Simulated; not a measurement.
Db101+, configuration [He] 2s2.

Calculated with a radial shooting solver on a logarithmic mesh with Libxc functionals: non-relativistic Kohn-Sham, TPSS, spin-polarised, spherical densities, point nucleus; meta-GGA in the generalised Kohn-Sham scheme; relativity is left out, which matters for an element this heavy.

Energy parts (eV):
| part | energy |
|---|---|
| total | -370557.02 |
| kinetic | 370553.88 |
| electron-nucleus | -745539.09 |
| Hartree | 6769.69 |
| exchange-correlation | -2341.49 |

Orbitals (lengths in bohr, moments of r in powers of bohr; r(max) is where P^2 peaks; r(90%) holds 90 % of the orbital's charge):
orbital  occ.  eigenvalue (eV)    r(max)  r(90%)  <1/r>      <r^2>
1s          2        -146454.7  0.009549  0.0255  104.6  0.0002747
2s          2        -35800.28   0.05047  0.0882  25.83   0.003921

The highest occupied level is 2s at -35800 eV. The electron density at the nucleus is 8.208e+05 e/bohr^3. The density falls to 0.001 e/bohr^3 at r = 0.22 bohr. Virial ratio -V/T = 2.00001. For comparison, the ionisation energy in NIST's Atomic Spectra Database is 45400 eV (theoretical). In exact Kohn-Sham theory the highest level is minus the ionisation energy, but local and semilocal functionals leave it too shallow, through self-interaction and a potential that decays too fast; potentials with the right tail come closer. Summed over all electrons, <r^2> = 0.008391 bohr^2, which gives a Langevin (diamagnetic) susceptibility term of -0.00665 x 10^-6 cm^3/mol.

Empty levels of this run are not shown, since the potential may be unsettled where no density lies.

Run time: the run behind this took 0.04 s of wall time on one thread (processor not recorded).
